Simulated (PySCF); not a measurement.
**Adding and removing an electron: HgAt**

UHF; basis Hg def2-SVP with ECP60, At def2-SVP with ECP60; scalar-relativistic core potentials; PySCF 2.14. Neutral (UHF): doublet (σ ↑), Re = 3.011 Å, ωe = 64.7 cm⁻¹, De = 0.04 eV, HOMO -8.74 eV, LUMO -1.22 eV.

HgAt⁺ (RHF): singlet (closed shell), Re = 2.721 Å, ωe = 154 cm⁻¹. The energies at the minima are -413.90507 hartree for HgAt and -413.61086 for HgAt⁺.

(1) Work out the adiabatic ionisation energy, without and with harmonic zero-point energies (1 hartree = 27.2114 eV, 1 eV = 8065.5 cm⁻¹), and the change of the bond length.

These are scalar-relativistic numbers at best; spin–orbit coupling would shift them, the dissociation energy most. Hartree–Fock leaves out correlation, which carries a large part of most bond energies and some tenths to 1 eV of ionisation energies. States were picked by a PBE0 search and need not be the measured ground states.

Neutral and ion stand on different kinds of reference determinant, which adds to the error of the difference.

## Answers

(1) At HF: 0.29421 hartree = 8.006 eV between the minima; the zero-point term (154.0 − 64.7)/2 cm⁻¹ = +0.006 eV makes it 8.011 eV. Re changes by -29.0 pm against the neutral. The electron leaves a σ orbital, and the shorter bond of the ion fits an antibonding orbital, or a change in how ionic the bond is.
